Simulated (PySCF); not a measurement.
Cu(acnac)(CO), C6H8CuNO2 (singlet state).
Cartesian coordinates in Å at the PBE0-D3(BJ)/def2-SVP level; atoms count from 1:
```xyz
18
C6H8CuNO2 angstrom
Cu    -0.949   -2.024    0.009
O      0.939   -1.531   -0.006
C      1.346   -0.332   -0.006
C      2.844   -0.164   -0.018
C      0.537    0.816    0.005
C     -0.874    0.842    0.015
C     -1.551    2.189    0.018
N     -1.639   -0.232    0.019
H      3.162    0.886   -0.021
H      3.268   -0.671    0.862
H      3.255   -0.673   -0.904
H      1.045    1.780    0.003
H     -0.832    3.017    0.042
H     -2.214    2.279    0.893
H     -2.176    2.300   -0.883
H     -2.628    0.001    0.025
C     -1.584   -3.705    0.012
O     -2.005   -4.760    0.012
```

Level of theory: PySCF, PBE0-D3(BJ)/def2-SVP geometry optimisation, gas phase.

Masses are those of the commonest isotopes; rigid-rotor values at the optimised geometry. The values belong to one conformer.

Q: What are A, B and C (MHz)?

A: Ia = 307.77, Ib = 722.44, Ic = 1023.89 u·Å²; 505379 MHz·u·Å²/I gives A = 1642, B = 699.5, C = 493.6 MHz.

Q: What kind of rotor is it?

A: An asymmetric top: κ = (2 × 699.5 − 1642 − 493.6)/(1642 − 493.6) = -0.64.

Q: Is it planar, by Δ = Ic − Ia − Ib?

A: Not planar: Δ = Ic − Ia − Ib = -6.32 u·Å². For a rigid frame Δ = −2 Σ m c², so Σ m c² = 3.16 u·Å² lies off the ab plane, practically all of it from hydrogen. The atom farthest from that plane is 0.91 Å away.

Q: List the rotational levels J(Ka,Kc) to J = 3 (MHz).

A: Above 0(0,0):
J = 1: 1(0,1) 1193, 1(1,1) 2136, 1(1,0) 2342
J = 2: 2(0,2) 3549, 2(1,2) 4316, 2(1,1) 4934, 2(2,1) 7761, 2(2,0) 7792
J = 3: 3(0,3) 7012, 3(1,3) 7569, 3(1,2) 8802, 3(2,2) 11341, 3(2,1) 11488, 3(3,1) 16586, 3(3,0) 16589
Those of J = 1 are B + C, A + C and A + B.

Q: Predict some low-J microwave lines.

A: The dipole components are |μa| = 0.57 D, |μb| = 2.01 D, |μc| = 0.01 D. Intensities carry the squares of the components, which stand as 0.08 : 1.00 : 0.00 (a : b : c). Some lines, for components of 0.1 D or more:

| type | branch | J(Ka,Kc) | MHz | lower level (cm⁻¹) |
| --- | --- | --- | --- | --- |
| a | Q | 2(1,1) ← 2(1,2) | 618 | 0.144 |
| b | Q | 1(1,0) ← 1(0,1) | 1148 | 0.040 |
| a | R | 1(0,1) ← 0(0,0) | 1193 | 0.000 |
| b | Q | 2(1,1) ← 2(0,2) | 1385 | 0.118 |
| b | R | 2(0,2) ← 1(1,1) | 1414 | 0.071 |
| b | R | 1(1,1) ← 0(0,0) | 2136 | 0.000 |
| a | R | 2(1,2) ← 1(1,1) | 2180 | 0.071 |
| a | R | 2(0,2) ← 1(0,1) | 2356 | 0.040 |
| a | R | 2(1,1) ← 1(1,0) | 2592 | 0.078 |
| b | Q | 2(2,0) ← 2(1,1) | 2858 | 0.165 |
| b | R | 2(1,2) ← 1(0,1) | 3123 | 0.040 |
| b | Q | 2(2,1) ← 2(1,2) | 3445 | 0.144 |
| b | R | 2(2,1) ← 1(1,0) | 5420 | 0.078 |
| b | R | 2(2,0) ← 1(1,1) | 5656 | 0.071 |

No frequency check. Constants of a rigid frame at the computed geometry: no zero-point averaging, no centrifugal distortion. A rigid rotor knows nothing of internal rotation, which can split or shift real lines. Quadrupole hyperfine structure (14N) is left out.

The run took 5.8 min wall, 14 min CPU on an Intel Xeon Platinum 8175M at 2.50 GHz with 2 threads, shared host with 32 logical CPUs at a one-minute load of 27, and the process peaked at 0.98 GiB of memory. That covers the optimisation of the geometry.
